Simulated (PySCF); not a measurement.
PySCF input file for C₄H₄F₂O₂, SMILES C=C1OC(O1)C(F)F, ωB97X/def2-TZVP. Geometry optimised at B3LYP-D3(BJ)/def2-SVP. This is a generated structure with no PubChem entry under its InChIKey; it may be hypothetical. Other conformers were not sampled.

```python
import numpy as np
from pyscf import gto, scf, dft, lo
from pyscf.data import radii

mol = gto.M(
    atom='''
    C     2.96197115   -0.39448020   -0.00000000
    C     1.69349836   -0.00942284    0.00000000
    O     0.80674092    0.26514600   -1.01891298
    C    -0.13975363    0.56613597    0.00000000
    C    -1.33539369   -0.37233472   -0.00000000
    F    -2.08018808   -0.11488540   -1.09945132
    F    -2.08018808   -0.11488540    1.09945132
    O     0.80674092    0.26514600    1.01891298
    H     3.47726341   -0.55073435    0.94640899
    H     3.47726341   -0.55073434   -0.94640900
    H    -0.47366403    1.61948051    0.00000001
    H    -1.02726515   -1.43179982   -0.00000001
    ''',
    basis='def2-TZVP',
    charge=0,
    spin=0,
    symmetry=True,
    max_memory=1600,
    verbose=4,
)
mf = dft.RKS(mol, xc='wb97x').density_fit(auxbasis='def2-universal-jkfit')
mf.grids.level = 3
mf.conv_tol = 1e-10
mf.max_cycle = 100
mf.kernel()
mf.analyze()

dm = mf.make_rdm1()
dma, dmb = (dm[0], dm[1]) if dm.ndim == 3 else (dm / 2, dm / 2)
S, Zs, sl = mol.intor('int1e_ovlp'), mol.atom_charges(), mol.aoslice_by_atom()[:, 2:]
def atom_sum(d, blocks=sl):
    return np.array([d[p0:p1].sum() for p0, p1 in blocks])
pop = {'Mulliken': (atom_sum(np.diag(dma @ S)), atom_sum(np.diag(dmb @ S)))}
for name, c in (('lowdin', lo.orth_ao(mol, 'lowdin', pre_orth_ao=None)), ('meta_lowdin', lo.orth_ao(mol, 'meta_lowdin'))):
    c = S @ c
    pop[name] = (atom_sum(np.diag(c.T @ dma @ c)), atom_sum(np.diag(c.T @ dmb @ c)))
orbo = mf.mo_coeff[:, mf.mo_occ > 0]
c = S @ lo.vec_lowdin(lo.iao.iao(mol, orbo), S)
ref = lo.iao.reference_mol(mol).aoslice_by_atom()[:, 2:]
pop['IAO'] = (atom_sum(np.diag(c.T @ dma @ c), ref), atom_sum(np.diag(c.T @ dmb @ c), ref))
for name, (a, b) in pop.items():
    print(name, 'charges', (Zs - a - b).round(4), 'spin', (a - b).round(4))
PS, RS = (dma + dmb) @ S, (dma - dmb) @ S
mayer = np.array([[(PS[a:b, c:d] * PS[c:d, a:b].T + RS[a:b, c:d] * RS[c:d, a:b].T).sum() for c, d in sl] for a, b in sl])
c = S @ lo.orth_ao(mol, 'lowdin', pre_orth_ao=None)
wa, wb = c.T @ dma @ c, c.T @ dmb @ c
wiberg = np.array([[2 * (wa[a:b, e:f]**2 + wb[a:b, e:f]**2).sum() for e, f in sl] for a, b in sl])
for i in range(mol.natm):
    for j in range(i):
        if max(mayer[i, j], wiberg[i, j]) > 0.1:
            print(f'bond order {mol.atom_symbol(j)}{j + 1}-{mol.atom_symbol(i)}{i + 1}: Mayer {mayer[i, j]:.3f}, Wiberg (Lowdin) {wiberg[i, j]:.3f}')
# multipoles about the centre of nuclear charge
Zn = np.array([gto.charge(mol.atom_pure_symbol(i)) for i in range(mol.natm)])
O = Zn @ mol.atom_coords() / Zn.sum()
R = mol.atom_coords() - O
with mol.with_common_orig(O):
    r, rr = mol.intor('int1e_r'), mol.intor('int1e_rr').reshape(3, 3, mol.nao, mol.nao)
dip = (Zs @ R - np.einsum('xij,ij->x', r, dma + dmb)) * 2.541746473
q2 = np.einsum('a,ax,ay->xy', Zs, R, R) - np.einsum('xyij,ij->xy', rr, dma + dmb)
quad = (1.5 * q2 - 0.5 * np.trace(q2) * np.eye(3)) * 1.3450342
print('dipole / D', dip.round(4), 'traceless quadrupole (Buckingham) / D A', quad.round(4))
# charges fitted to the electrostatic potential on shells of 1.4 to 2.0 van der Waals radii
rv = radii.VDW[Zn]
leb = dft.LebedevGrid.MakeAngularGrid(50)[:, :3]
pts = np.vstack([p for s in (1.4, 1.6, 1.8, 2.0) for i in range(mol.natm) for p in [mol.atom_coord(i) + s * rv[i] * leb]
                 for p in [p[(np.linalg.norm(p[:, None] - mol.atom_coords(), axis=2) >= s * rv - 1e-6).all(1)]]])
A = 1 / np.linalg.norm(pts[:, None] - mol.atom_coords(), axis=2)
V = A @ Zs - np.hstack([np.einsum('gij,ij->g', mol.intor('int1e_grids', grids=p), dma + dmb) for p in np.array_split(pts, 40)])
n = mol.natm
esp = np.linalg.solve(np.block([[A.T @ A, np.ones((n, 1))], [np.ones((1, n)), np.zeros((1, 1))]]), np.r_[A.T @ V, mol.charge])[:n]
print('ESP charges', esp.round(4))
```

Program output:

```
PySCF version 2.14.0

[INPUT] verbose = 4
[INPUT] num. atoms = 12
[INPUT] num. electrons = 62
[INPUT] charge = 0
[INPUT] spin (= nelec alpha-beta = 2S) = 0
[INPUT] symmetry True subgroup None
[INPUT] Mole.unit = angstrom
[INPUT] Symbol           X                Y                Z      unit          X                Y                Z       unit  Magmom
[INPUT]  1 C      2.961971150000  -0.394480200000   0.000000000000 AA    5.597314262363  -0.745459539564   0.000000000000 Bohr   0.0
[INPUT]  2 C      1.693498360000  -0.009422840000   0.000000000000 AA    3.200248092800  -0.017806586916   0.000000000000 Bohr   0.0
[INPUT]  3 O      0.806740920000   0.265146000000  -1.018912980000 AA    1.524519392280   0.501053323024  -1.925466476964 Bohr   0.0
[INPUT]  4 C     -0.139753630000   0.566135970000   0.000000000000 AA   -0.264096085614   1.069841932565   0.000000000000 Bohr   0.0
[INPUT]  5 C     -1.335393690000  -0.372334720000   0.000000000000 AA   -2.523528342572  -0.703610647467   0.000000000000 Bohr   0.0
[INPUT]  6 F     -2.080188080000  -0.114885400000  -1.099451320000 AA   -3.930985758785  -0.217101941711  -2.077661882092 Bohr   0.0
[INPUT]  7 F     -2.080188080000  -0.114885400000   1.099451320000 AA   -3.930985758785  -0.217101941711   2.077661882092 Bohr   0.0
[INPUT]  8 O      0.806740920000   0.265146000000   1.018912980000 AA    1.524519392280   0.501053323024   1.925466476964 Bohr   0.0
[INPUT]  9 H      3.477263410000  -0.550734350000   0.946408990000 AA    6.571075507871  -1.040737088890   1.788453792926 Bohr   0.0
[INPUT] 10 H      3.477263410000  -0.550734340000  -0.946409000000 AA    6.571075507871  -1.040737069993  -1.788453811823 Bohr   0.0
[INPUT] 11 H     -0.473664030000   1.619480510000   0.000000010000 AA   -0.895095291758   3.060374627971   0.000000018897 Bohr   0.0
[INPUT] 12 H     -1.027265150000  -1.431799820000  -0.000000010000 AA   -1.941249790810  -2.705709525002  -0.000000018897 Bohr   0.0

nuclear repulsion = 392.394534041325
[...]
pop of  0 C 4f-2          0.00021
pop of  0 C 4f-1          0.00016
pop of  0 C 4f+0          0.00007
pop of  0 C 4f+1          0.00094
pop of  0 C 4f+2          0.00043
pop of  0 C 4f+3          0.00046
pop of  1 C 1s            1.99992
pop of  1 C 2s            0.89352
pop of  1 C 3s            0.00731
pop of  1 C 4s            0.00057
pop of  1 C 5s            0.00020
pop of  1 C 2px           0.95375
pop of  1 C 2py           0.99671
pop of  1 C 2pz           0.68770
pop of  1 C 3px           0.00486
pop of  1 C 3py           0.00250
pop of  1 C 3pz           0.01244
pop of  1 C 4px           0.00067
pop of  1 C 4py           0.00057
pop of  1 C 4pz           0.00034
pop of  1 C 3dxy          0.00578
pop of  1 C 3dyz          0.00328
pop of  1 C 3dz^2         0.00195
pop of  1 C 3dxz          0.00200
pop of  1 C 3dx2-y2       0.00455
pop of  1 C 4dxy          0.00013
pop of  1 C 4dyz          0.00009
pop of  1 C 4dz^2         0.00061
pop of  1 C 4dxz          0.00097
pop of  1 C 4dx2-y2       0.00013
pop of  1 C 4f-3          0.00166
pop of  1 C 4f-2          0.00040
pop of  1 C 4f-1          0.00010
pop of  1 C 4f+0          0.00011
pop of  1 C 4f+1          0.00069
pop of  1 C 4f+2          0.00061
pop of  1 C 4f+3          0.00145
pop of  2 O 1s            1.99995
pop of  2 O 2s            1.64821
pop of  2 O 3s            0.00435
pop of  2 O 4s            0.00076
pop of  2 O 5s            0.00003
pop of  2 O 2px           1.31519
pop of  2 O 2py           1.78570
pop of  2 O 2pz           1.58159
pop of  2 O 3px           0.00647
pop of  2 O 3py           0.00478
pop of  2 O 3pz           0.00167
pop of  2 O 4px           0.00016
pop of  2 O 4py           0.00042
pop of  2 O 4pz           0.00044
pop of  2 O 3dxy          0.00039
pop of  2 O 3dyz          0.00359
pop of  2 O 3dz^2         0.00498
pop of  2 O 3dxz          0.00491
pop of  2 O 3dx2-y2       0.00078
pop of  2 O 4dxy          0.00008
pop of  2 O 4dyz          0.00022
pop of  2 O 4dz^2         0.00046
pop of  2 O 4dxz          0.00016
pop of  2 O 4dx2-y2       0.00013
pop of  2 O 4f-3          0.00010
pop of  2 O 4f-2          0.00011
pop of  2 O 4f-1          0.00009
pop of  2 O 4f+0          0.00007
pop of  2 O 4f+1          0.00004
pop of  2 O 4f+2          0.00022
pop of  2 O 4f+3          0.00011
pop of  3 C 1s            1.99992
pop of  3 C 2s            0.97543
pop of  3 C 3s            0.00553
pop of  3 C 4s            0.00071
pop of  3 C 5s            0.00009
pop of  3 C 2px           0.87062
pop of  3 C 2py           1.10245
pop of  3 C 2pz           0.69310
pop of  3 C 3px           0.00739
pop of  3 C 3py           0.00557
pop of  3 C 3pz           0.01112
pop of  3 C 4px           0.00064
pop of  3 C 4py           0.00104
pop of  3 C 4pz           0.00034
pop of  3 C 3dxy          0.00543
pop of  3 C 3dyz          0.00423
pop of  3 C 3dz^2         0.00314
pop of  3 C 3dxz          0.00273
pop of  3 C 3dx2-y2       0.00293
pop of  3 C 4dxy          0.00018
pop of  3 C 4dyz          0.00009
pop of  3 C 4dz^2         0.00053
pop of  3 C 4dxz          0.00068
pop of  3 C 4dx2-y2       0.00048
pop of  3 C 4f-3          0.00092
pop of  3 C 4f-2          0.00020
pop of  3 C 4f-1          0.00022
pop of  3 C 4f+0          0.00019
pop of  3 C 4f+1          0.00078
pop of  3 C 4f+2          0.00027
pop of  3 C 4f+3          0.00091
pop of  4 C 1s            1.99992
pop of  4 C 2s            0.94716
pop of  4 C 3s            0.00800
pop of  4 C 4s            0.00060
pop of  4 C 5s            0.00011
pop of  4 C 2px           0.81478
pop of  4 C 2py           1.08825
pop of  4 C 2pz           0.62225
pop of  4 C 3px           0.01179
pop of  4 C 3py           0.00882
pop of  4 C 3pz           0.01396
pop of  4 C 4px           0.00038
pop of  4 C 4py           0.00070
pop of  4 C 4pz           0.00062
pop of  4 C 3dxy          0.00494
pop of  4 C 3dyz          0.00481
pop of  4 C 3dz^2         0.00625
pop of  4 C 3dxz          0.00318
pop of  4 C 3dx2-y2       0.00249
pop of  4 C 4dxy          0.00016
pop of  4 C 4dyz          0.00008
pop of  4 C 4dz^2         0.00024
pop of  4 C 4dxz          0.00077
pop of  4 C 4dx2-y2       0.00056
pop of  4 C 4f-3          0.00056
pop of  4 C 4f-2          0.00019
pop of  4 C 4f-1          0.00021
pop of  4 C 4f+0          0.00049
pop of  4 C 4f+1          0.00099
pop of  4 C 4f+2          0.00027
pop of  4 C 4f+3          0.00044
pop of  5 F 1s            1.99997
pop of  5 F 2s            1.83514
pop of  5 F 3s            0.00460
pop of  5 F 4s            0.00068
pop of  5 F 5s            0.00003
pop of  5 F 2px           1.81024
pop of  5 F 2py           1.94268
pop of  5 F 2pz           1.67483
pop of  5 F 3px           0.00263
pop of  5 F 3py           0.00384
pop of  5 F 3pz           0.00223
pop of  5 F 4px           0.00024
pop of  5 F 4py           0.00019
pop of  5 F 4pz           0.00033
pop of  5 F 3dxy          0.00059
pop of  5 F 3dyz          0.00114
pop of  5 F 3dz^2         0.00219
pop of  5 F 3dxz          0.00318
pop of  5 F 3dx2-y2       0.00071
pop of  5 F 4dxy          0.00007
pop of  5 F 4dyz          0.00013
pop of  5 F 4dz^2         0.00025
pop of  5 F 4dxz          0.00037
pop of  5 F 4dx2-y2       0.00008
pop of  5 F 4f-3          0.00001
pop of  5 F 4f-2          0.00005
pop of  5 F 4f-1          0.00004
pop of  5 F 4f+0          0.00006
pop of  5 F 4f+1          0.00015
pop of  5 F 4f+2          0.00007
pop of  5 F 4f+3          0.00001
pop of  6 F 1s            1.99997
pop of  6 F 2s            1.83514
pop of  6 F 3s            0.00460
pop of  6 F 4s            0.00068
pop of  6 F 5s            0.00003
pop of  6 F 2px           1.81024
pop of  6 F 2py           1.94268
pop of  6 F 2pz           1.67483
pop of  6 F 3px           0.00263
pop of  6 F 3py           0.00384
pop of  6 F 3pz           0.00223
pop of  6 F 4px           0.00024
pop of  6 F 4py           0.00019
pop of  6 F 4pz           0.00033
pop of  6 F 3dxy          0.00059
pop of  6 F 3dyz          0.00114
pop of  6 F 3dz^2         0.00219
pop of  6 F 3dxz          0.00318
pop of  6 F 3dx2-y2       0.00071
pop of  6 F 4dxy          0.00007
pop of  6 F 4dyz          0.00013
pop of  6 F 4dz^2         0.00025
pop of  6 F 4dxz          0.00037
pop of  6 F 4dx2-y2       0.00008
pop of  6 F 4f-3          0.00001
pop of  6 F 4f-2          0.00005
pop of  6 F 4f-1          0.00004
pop of  6 F 4f+0          0.00006
pop of  6 F 4f+1          0.00015
pop of  6 F 4f+2          0.00007
pop of  6 F 4f+3          0.00001
pop of  7 O 1s            1.99995
pop of  7 O 2s            1.64821
pop of  7 O 3s            0.00435
pop of  7 O 4s            0.00076
pop of  7 O 5s            0.00003
pop of  7 O 2px           1.31519
pop of  7 O 2py           1.78570
pop of  7 O 2pz           1.58159
pop of  7 O 3px           0.00647
pop of  7 O 3py           0.00478
pop of  7 O 3pz           0.00167
pop of  7 O 4px           0.00016
pop of  7 O 4py           0.00042
pop of  7 O 4pz           0.00044
pop of  7 O 3dxy          0.00039
pop of  7 O 3dyz          0.00359
pop of  7 O 3dz^2         0.00498
pop of  7 O 3dxz          0.00491
pop of  7 O 3dx2-y2       0.00078
pop of  7 O 4dxy          0.00008
pop of  7 O 4dyz          0.00022
pop of  7 O 4dz^2         0.00046
pop of  7 O 4dxz          0.00016
pop of  7 O 4dx2-y2       0.00013
pop of  7 O 4f-3          0.00010
pop of  7 O 4f-2          0.00011
pop of  7 O 4f-1          0.00009
pop of  7 O 4f+0          0.00007
pop of  7 O 4f+1          0.00004
pop of  7 O 4f+2          0.00022
pop of  7 O 4f+3          0.00011
pop of  8 H 1s            0.84502
pop of  8 H 2s            0.00550
pop of  8 H 3s            0.00254
pop of  8 H 2px           0.00030
pop of  8 H 2py           0.00027
pop of  8 H 2pz           0.00060
pop of  9 H 1s            0.84502
pop of  9 H 2s            0.00550
pop of  9 H 3s            0.00254
pop of  9 H 2px           0.00030
pop of  9 H 2py           0.00027
pop of  9 H 2pz           0.00060
pop of  10 H 1s           0.85897
pop of  10 H 2s           0.00757
pop of  10 H 3s           0.00332
pop of  10 H 2px          0.00019
pop of  10 H 2py          0.00125
pop of  10 H 2pz          0.00028
pop of  11 H 1s           0.86374
pop of  11 H 2s           0.00745
pop of  11 H 3s           0.00341
pop of  11 H 2px          0.00020
pop of  11 H 2py          0.00142
pop of  11 H 2pz          0.00042
 [note: PySCF takes these on meta-Lowdin orbitals]
 ** Mulliken atomic charges  **
charge of    0C =     -0.41005
charge of    1C =      0.41440
charge of    2O =     -0.36617
charge of    3C =      0.30214
charge of    4C =      0.45603
charge of    5F =     -0.28674
charge of    6F =     -0.28674
charge of    7O =     -0.36617
charge of    8H =      0.14577
charge of    9H =      0.14577
charge of   10H =      0.12841
charge of   11H =      0.12336
Dipole moment(X, Y, Z, Debye):  0.58854, -0.17701, -0.00000
Mulliken charges [-0.3543  0.2751 -0.3065  0.2257  0.2879 -0.1864 -0.1864 -0.3065  0.1575
  0.1575  0.1374  0.099 ] spin [0. 0. 0. 0. 0. 0. 0. 0. 0. 0. 0. 0.]
lowdin charges [-0.2509 -0.3778  0.2488 -0.31   -0.4514  0.1661  0.1661  0.2488  0.1401
  0.1401  0.1458  0.1343] spin [0. 0. 0. 0. 0. 0. 0. 0. 0. 0. 0. 0.]
meta_lowdin charges [-0.4101  0.4144 -0.3662  0.3021  0.456  -0.2867 -0.2867 -0.3662  0.1458
  0.1458  0.1284  0.1234] spin [0. 0. 0. 0. 0. 0. 0. 0. 0. 0. 0. 0.]
IAO charges [-0.4666  0.4237 -0.3789  0.2798  0.4526 -0.2983 -0.2983 -0.3789  0.1752
  0.1752  0.1611  0.1535] spin [0. 0. 0. 0. 0. 0. 0. 0. 0. 0. 0. 0.]
bond order C1-C2: Mayer 1.769, Wiberg (Lowdin) 2.121
bond order C1-O3: Mayer 0.036, Wiberg (Lowdin) 0.163
bond order C2-O3: Mayer 1.057, Wiberg (Lowdin) 1.484
bond order C2-C4: Mayer 0.051, Wiberg (Lowdin) 0.428
bond order O3-C4: Mayer 0.978, Wiberg (Lowdin) 1.373
bond order O3-C5: Mayer 0.027, Wiberg (Lowdin) 0.103
bond order C4-C5: Mayer 0.974, Wiberg (Lowdin) 1.147
bond order C4-F6: Mayer 0.015, Wiberg (Lowdin) 0.121
bond order C5-F6: Mayer 1.079, Wiberg (Lowdin) 1.741
bond order C4-F7: Mayer 0.015, Wiberg (Lowdin) 0.121
bond order C5-F7: Mayer 1.079, Wiberg (Lowdin) 1.741
bond order C1-O8: Mayer 0.036, Wiberg (Lowdin) 0.163
bond order C2-O8: Mayer 1.057, Wiberg (Lowdin) 1.484
bond order O3-O8: Mayer 0.008, Wiberg (Lowdin) 0.153
bond order C4-O8: Mayer 0.978, Wiberg (Lowdin) 1.373
bond order C5-O8: Mayer 0.027, Wiberg (Lowdin) 0.103
bond order C1-H9: Mayer 0.961, Wiberg (Lowdin) 0.876
bond order C2-H9: Mayer -0.001, Wiberg (Lowdin) 0.135
bond order C1-H10: Mayer 0.961, Wiberg (Lowdin) 0.876
bond order C2-H10: Mayer -0.001, Wiberg (Lowdin) 0.135
bond order C4-H11: Mayer 0.928, Wiberg (Lowdin) 0.848
bond order C5-H12: Mayer 0.963, Wiberg (Lowdin) 0.863
dipole / D [ 0.5885 -0.177  -0.    ] traceless quadrupole (Buckingham) / D A [[-0.6141 -1.2174 -0.    ]
 [-1.2174  5.202   0.    ]
 [-0.      0.     -4.5879]]
ESP charges [-0.9051  0.618  -0.355   0.242   0.1692 -0.1638 -0.1638 -0.355   0.3077
  0.3077  0.1486  0.1495]
```

Self-consistency was reached.
